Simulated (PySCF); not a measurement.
Compound: C5H8O2S.
Numbering: `[CH2:1]=[CH:2]/[CH:3]=[CH:4]/[S:5]([CH3:6])(=[O:7])=[O:8]` (hydrogens: H9, H10 on C1; H11 on C2; H12 on C3; H13 on C4; H14, H15, H16 on C6)

Method used: PySCF, TDDFT CAM-B3LYP/def2-SVPD, vertical, gas phase, core orbitals frozen in the response. Isolated species at its GFN2-xTB geometry (one conformer only). Torsions of this conformer, `[CH2:1]=[CH:2]/[CH:3]=[CH:4]/[S:5]([CH3:6])(=[O:7])=[O:8]`: C1–C2–C3–C4 -179°, C3–C4–S5–C6 109°.

```tsv
state	E (eV)	E (hartree)	f	main configurations (H = HOMO, L = LUMO)
S1	5.70	0.2096	0.716	H→L (90%)
S2	5.95	0.2188	0.132	H-1→L (86%)
S3	6.50	0.2390	0.034	H-2→L (92%)
S4	7.01	0.2575	0.0004	H-3→L (84%)
S5	7.24	0.2659	0.0032	H→L+1 (69%), H→L+3 (13%)
S6	7.29	0.2679	0.0001	H-4→L (68%), H-6→L (16%)
S7	7.49	0.2751	0.0022	H-6→L (57%), H-4→L (19%)
S8	7.59	0.2791	0.020	H→L+4 (45%), H-5→L (18%), H→L+2 (10%)
```

Triplets, Tamm–Dancoff:

```json
{"state": "T1", "E (eV)": "3.22", "λ (nm)": "385.4", "main configurations (H = HOMO, L = LUMO)": "H→L (92%)"}
{"state": "T2", "E (eV)": "5.12", "λ (nm)": "242.4", "main configurations (H = HOMO, L = LUMO)": "H-5→L (52%), H→L+4 (29%)"}
{"state": "T3", "E (eV)": "5.68", "λ (nm)": "218.3", "main configurations (H = HOMO, L = LUMO)": "H-1→L (84%)"}
```

The lowest singlet lies at 5.70 eV (217 nm, ultraviolet) and is strong; its leading configuration is HOMO→LUMO (90%). The lowest level is also the most intense of those listed (f = 0.716). Löwdin shares by element: HOMO carbon 83% or more (atoms not listed hold the other 17%); LUMO carbon 78% or more (atoms not listed hold the other 22%). Orbital energies (eV): HOMO-3 -10.74, HOMO-2 -10.15, HOMO-1 -9.85, HOMO -8.98, LUMO -0.84, LUMO+1 0.98, LUMO+2 1.44. The oscillator strengths of these states sum to 0.907; summed over the whole spectrum of an exact calculation they would give the number of electrons, 70 (Thomas–Reiche–Kuhn). The listed states span 1.89 eV, and the widest gap between neighbours is 0.55 eV (S2 to S3). Singlets were solved by full linear response, triplets in the Tamm–Dancoff approximation.

Time: 2.1 min wall. Hardware: Arm Neoverse N1, one thread, shared host.
